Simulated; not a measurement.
H$_{2}$AlCl$_{2}$FO (SMILES O.[F][Al]([Cl])[Cl]), singlet, geometry from GFN2-xTB (such geometries of metal compounds can be far from the true shape); SC-NEVPT2/6-31G, CASSCF(4,3).

Input for the program:
Input:
```yaml
crystal:
  periodic: [false, false, false]
  atoms:
    - {symbol: Al, position_ang: [0.25641555, -0.00623480, -0.02460383]}
    - {symbol: F, position_ang: [1.73776072, -0.77934312, -0.06565176]}
    - {symbol: Cl, position_ang: [-0.16802856, 0.99881769, 1.69976272]}
    - {symbol: Cl, position_ang: [-0.52108682, 0.50191084, -1.84144997]}
    - {symbol: O, position_ang: [-0.72988078, -1.73315134, 0.31628197]}
    - {symbol: H, position_ang: [-0.64895841, -2.16110051, 1.17548514]}
    - {symbol: H, position_ang: [-0.77028282, -2.39093341, -0.38634190]}
basis:
  gaussian:
    orbitals: 6-31G
magnetization: {spin_polarized: false}
correlation: {method: sc_nevpt2, electrons: all, active_space: {window: {electrons: 4, orbitals: 3}}}
```

Output, abridged:

```
Functional definition: HF
636 factors; integrals over basis functions are off by at most 2.6e-4 eV
mean field evaluation 1: about -36364.4989 eV, gradient 3.6e1 eV
mean field evaluation 2: about -36364.5049 eV, gradient 3.6e1 eV
mean field evaluation 4: about -36367.1511 eV, gradient 2.1e0 eV
mean field evaluation 8: about -36367.1646 eV, gradient 6.9e-5 eV
mean field -36367.16459004 eV, -1336.4686481346 hartree, gradient 1.0e-6 eV, S^2 0.000000; 0 other end points of the search recorded, 0 dependent functions left out
reference -36367.16459004 eV, -1336.4686481346 hartree; 33, 33 occupied and 28, 28 virtual orbitals, 636 factors
state -36367.72909995 eV, -1336.4893934910 hartree
state -36367.72909995 eV, -1336.4893934910 hartree; corrected -36377.32289166 eV, -1336.8419588334 hartree
Total energy: -36377.32289166 eV, -1336.8419588334 hartree
```
